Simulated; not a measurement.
Trend from Cr to Sg: ionisation energy by Delta-SCF between NIST ground configurations, and size. All-electron calculation, scalar-relativistic Kohn-Sham, LDA (Slater exchange, Perdew-Wang correlation), spin-polarised, spherical densities, finite nucleus; open shells are filled with parallel spins first (spin-orbit coupling, left out, can overturn this in heavy ions); Fermi nuclear charge, rms radius of each element as measured or else 0.836 A^(1/3) + 0.57 fm. Program: a radial shooting solver on a logarithmic mesh with Libxc functionals.

species,configuration,IE (eV),NIST (eV),kind,-e(HOMO) (eV),outermost,<r> outermost (bohr),r at 0.001 e/bohr^3 (bohr)
Cr,[Ar] 3d5 4s1,7.598,6.767,exp.,3.886 (3d),4s,3.30,4.41
Mo,[Kr] 4d5 5s1,7.716,7.092,exp.,4.670 (4d),5s,3.44,4.64
W,[Xe] 4f14 5d4 6s2,7.958,7.864,exp.,5.081 (6s),6s,3.30,4.77
Sg,[Rn] 5f14 6d4 7s2,8.506,7.8,semi-emp.,4.514 (6d),7s,3.08,4.79

Reference values: NIST Atomic Spectra Database (exp. = measured, semi-emp. = semi-empirical, theory = theoretical value adopted there). Open shells are spherical and high-spin; term and fine-structure splittings are not resolved. Spin-orbit splitting is averaged out at the scalar-relativistic level.

Time and hardware: 8 timed runs behind this took 0.11 to 0.31 s of wall time each (median 0.2 s), on one thread (processor not recorded).
